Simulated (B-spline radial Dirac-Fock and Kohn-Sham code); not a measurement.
**The Nd-like isoelectronic sequence (60 electrons), Z = 94 to 103**

Method: Dirac-Fock (average of configuration) total-energy differences with a finite nucleus, the Breit interaction including its frequency dependence, and self-energy and vacuum-polarisation corrections. Computed with a radial finite-basis atomic code. Binding energies in eV, tabulated ground configurations ([Kr] 4d10 4f14 throughout). Correlation energy is missing from these numbers.

```
  ion       2s      3s   3p1/2      4s  outermost level  NIST ionisation energy
Pu³⁴⁺  24204.3  6997.9  6617.8  2578.2   1434.8 (4f7/2)               1340 ± 70
Am³⁵⁺  24959.7  7251.4  6863.9  2690.8   1509.5 (4f7/2)               1410 ± 70
Cm³⁶⁺  25735.1  7511.6  7116.3  2806.3   1585.9 (4f7/2)               1480 ± 70
Bk³⁷⁺        ?       ?       ?       ?                ?                       ?
Cf³⁸⁺  27342.3  8051.4  7641.0  3046.2   1743.9 (4f7/2)               1620 ± 80
Es³⁹⁺  28176.5  8331.6  7913.6  3170.7   1825.5 (4f7/2)               1690 ± 80
Fm⁴⁰⁺  29031.4  8618.9  8193.3  3298.4   1908.7 (4f7/2)               1770 ± 90
Md⁴¹⁺  29908.7  8913.5  8480.3  3429.2   1993.6 (4f7/2)               1840 ± 90
No⁴²⁺  30808.6  9215.6  8774.7  3563.3   2080.3 (4f7/2)              1920 ± 100
Lr⁴³⁺  31730.8  9525.2  9076.9  3700.7   2168.6 (4f7/2)              2010 ± 100
```

Q: Fill in the row of Bk³⁷⁺.

A: 2s 26528.9, 3s 7778.1, 3p1/2 7375.3, 4s 2924.8, outermost 1664.1 (4f7/2), NIST 1550 ± 80 eV.

NIST's values are for the lowest levels; a dash marks a value that is missing or belongs to another shell. Their kind here: theoretical.
